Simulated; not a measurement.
Reactions of `CB([SiH3])CF`.

Program: an electronic-structure code. Geometries: PBE0-D4/def2-TZVP. ΔE: electronic, gas phase. CCSD(T)/CBS adds triple-zeta CCSD(T) − MP2 to the extrapolated MP2 energy (def2 sets, frozen cores). This one scheme is used for every species. Double bonds are as drawn, so ΔE can hold a change between cis and trans. def2 core potentials past Kr. For Br, In, Sn outer-core shells are correlated without core-valence functions, which leaves a few kJ/mol of doubt a bond. Scalar relativity is left out up to krypton. One conformer a species, not always the lowest. Close contacts that the SMILES don't draw, and that count in the energies: Al···F 2.14 Å in `FC[BH][AlH2]`.

```
                                                                        reaction  MP2/CBS(def2) (kJ/mol)  CCSD(T)/CBS(def2) (kJ/mol)
                                   `CB([SiH3])CF` + `OCS` → `FCOCS` + `CB[SiH3]`                      45                          42
                 `CB([SiH3])CF` + `ClC[SiH2]Cl` → `CB(Cl)CF` + `[SiH3][SiH2]CCl`                     -16                         -18
                    `CB([SiH3])CF` + `[NH2][SnH3]` → `FC[NH][SnH3]` + `CB[SiH3]`                      35                          35
`CB([SiH3])CF` + `O[SiH]1[SiH2][SiH2]1` → `CBCF` + `O[Si]1([SiH3])[SiH2][SiH2]1`                     -37                         -33
     `CB([SiH3])CF` + `[CH3][In]([F])[Cl]` → `[CH3][In]([F])[SiH3]` + `CB(Cl)CF`                     -38                         -33
                 `CB([SiH3])CF` + `F[BH][AlH2]` → `CB(F)[SiH3]` + `FC[BH][AlH2]`                     -28                         -29
           `CB([SiH3])CF` + `F[Si](F)(Br)Br` → `F[Si](F)([SiH3])Br` + `CB(Br)CF`                     -23                         -23
                     `CB([SiH3])CF` + `CC/C=C\Br` → `CB(Br)CF` + `CC/C=C/[SiH3]`                    -171                        -163
                                   `CB([SiH3])CF` + `C#N` → `CB[SiH3]` + `N#CCF`                      39                          39
         `CB([SiH3])CF` + `B[SiH2][InH2]` → `B[SiH2]B(C)[SiH3]` + `F[CH2][InH2]`                     122                         110
```

Largest T1 diagnostic: 0.015, for `B[SiH2]B(C)[SiH3]`.

Wall-clock times of runs on species here (3 to 15 atoms): PBE0-D4/def2-TZVP relaxation (27 runs), 1.3 s to 1.8 min each; PBE0-D4/def2-TZVP vibrational analysis (20 runs), 3.6 s to 4 min each. They ran on 2 to 4 threads of various AMD EPYC, Arm Neoverse and Intel Xeon processors (where recorded). Some hosts were shared with other jobs. The program was a development build.
